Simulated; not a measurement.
Results of a calculation; reference values are marked as such.
These are the eigenvalues of the occupied orbitals of an atom or ion with whole-number occupations (eV). Code: a radial shooting solver on a logarithmic mesh with Libxc functionals. Model: scalar-relativistic Kohn-Sham, r2SCAN, spin-polarised, spherical densities, finite nucleus; meta-GGA in the generalised Kohn-Sham scheme; Fermi nuclear charge, rms radius of each element as measured or else 0.836 A^(1/3) + 0.57 fm.

| orbital | eigenvalue |
|---|---|
| 1s up | -124782.8 |
| 1s down | -124782.8 |
| 2s up | -25569.99 |
| 2s down | -25565.63 |
| 2p up | -21524.98 |
| 2p down | -21521.29 |
| 3s up | -8309.257 |
| 3s down | -8308.317 |
| 3p up | -7181.691 |
| 3p down | -7180.428 |
| 3d up | -6250.712 |
| 3d down | -6247.670 |
| 4s up | -3699.172 |
| 4s down | -3690.339 |
| 4p up | -3294.123 |
| 4p down | -3285.534 |
| 4d up | -2923.041 |
| 4d down | -2914.280 |

Which element is it, and in what charge state? The configuration may be excited. Open shells, if any, are filled with parallel spins first.

Answer. Z = 94, plutonium, charge +50: Pu50+ in [Kr] 4d8. The list shows which subshells hold electrons but not how many an open one holds; the 1s level, -4585.7 hartree, gives Z - s = 95.8 by -(Z - s)^2/2, which with screening and relativity narrows Z to a few neighbours, and the depths of the outer levels then fix element, charge and occupations together.

The calculation behind this took 0.18 s of wall time on one thread (processor not recorded).
